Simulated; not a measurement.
Reaction (ligand exchange at the In–N bond): `C[N](C)[In]([NH2])[NH2]` + NH₃ → `[NH2][In]([NH2])[NH2]` + `CNC`

Computed with an electronic-structure code on PBE0-D4/def2-TZVP structures; ΔE is electronic, products minus reactants. CCSD(T)/CBS is the MP2 limit (def2-TZVPP, def2-QZVPP) plus CCSD(T) − MP2 in def2-TZVPP, frozen cores. This one scheme is used for every species. DFT in def2-TZVPP. B3LYP here is the variant with VWN-RPA as its local correlation; programs differ in this. def2 core potentials past Kr. For In outer-core shells are correlated without core-valence functions, which leaves a few kJ/mol of doubt a bond. One conformer a species, not always the lowest.

`C[N](C)[In]([NH2])[NH2]`:

Cartesian coordinates in Å:
```
C -0.791 -0.617 -1.738
N -0.270 -0.660 -0.401
C -0.268 -1.984 0.156
In 0.393 0.965 0.587
N 1.080 0.733 2.480
N 0.342 2.758 -0.355
H -0.769 0.399 -2.141
H -0.211 -1.252 -2.427
H -1.836 -0.968 -1.786
H 0.120 -1.984 1.178
H 0.354 -2.679 -0.432
H -1.281 -2.416 0.193
H 1.483 -0.170 2.689
H 1.724 1.444 2.797
H 0.316 3.566 0.251
H -0.386 2.865 -1.049
```

NH₃:

Cartesian coordinates in Å:
```
N -0.218 -0.037 -0.175
H -0.266 0.854 0.304
H -0.183 -0.756 0.537
H 0.667 -0.062 -0.667
```

`[NH2][In]([NH2])[NH2]`:

Cartesian coordinates in Å:
```
N -0.147 0.568 1.943
In 0.007 -0.016 0.010
N -1.657 -0.566 -1.007
N 1.824 -0.210 -0.864
H -1.040 0.946 2.223
H 0.580 1.177 2.291
H -1.521 -1.235 -1.753
H -2.439 -0.873 -0.446
H 1.837 -0.189 -1.874
H 2.557 0.397 -0.524
```

`CNC`:

```xyz
10

C    -0.330    1.160    0.083
N    -0.520   -0.168   -0.454
C     0.545   -1.075   -0.092
H    -1.185    1.790   -0.170
H     0.558    1.612   -0.370
H    -0.191    1.186    1.177
H    -1.407   -0.540   -0.144
H     1.479   -0.742   -0.554
H     0.328   -2.075   -0.472
H     0.723   -1.147    0.995
```

Q: Is it downhill or uphill in electronic energy at CCSD(T)/CBS, and by how much? (An estimate is asked.)

A: The calculation gave: Nearly level: ΔE = -0.8 kJ/mol.

Q: What do these levels give: r2SCAN-D4, B97M-V, B3LYP-D4, ωB97M-V, BLYP, r2SCAN, PBE0, LC-ωPBE, RPA@PBE/def2-TZVPP, CCSD/def2-SVP, CCSD(T)/def2-SVP, MP2/def2-QZVPP? (Estimate.)

A: the program gave: r2SCAN-D4 -4.8, B97M-V -3.9, B3LYP-D4 -3.8, ωB97M-V -6.3, BLYP -12.7, r2SCAN -6.7, PBE0 -10.6, LC-ωPBE -11.4, RPA@PBE/def2-TZVPP -0.5, CCSD/def2-SVP 0.0, CCSD(T)/def2-SVP 2.4, MP2/def2-QZVPP 1.6 kJ/mol.

Largest T1 diagnostic among the species: 0.014.

In def2-TZVPP, CCSD(T) changes the Hartree–Fock value by +17.3 kJ/mol (the triples alone add +2.9 kJ/mol) and MP2 changes it by +19.8 kJ/mol. At CCSD(T), def2-SVP lies +3.2 kJ/mol from the extrapolated value and def2-TZVPP −0.4 kJ/mol.

Wall-clock times of runs on species here (4 to 16 atoms): LC-wPBE/def2-TZVPP single point (3 runs), 0.75 to 12 s each on 2 to 4 threads, plus one NVIDIA H100 GPU for one of the runs; r2SCAN-D4/def2-TZVPP single point (4 runs), 1.4 to 5.5 s each on 2 to 4 threads, plus one NVIDIA H100 GPU for one of the runs; MP2/def2-QZVPP single point (3 runs), 8.5 to 12 s each on 2 to 4 threads, plus one NVIDIA H100 GPU for one of the runs; PBE0-D4/def2-TZVP vibrational analysis (4 runs), 7.5 s to 2.5 min each on 2 to 4 threads, plus one NVIDIA H100 GPU for one of the runs. They ran on AMD EPYC 7R13 or Intel Xeon 6975P-C (where recorded). Some hosts and some GPUs were shared, and the program was a development build.
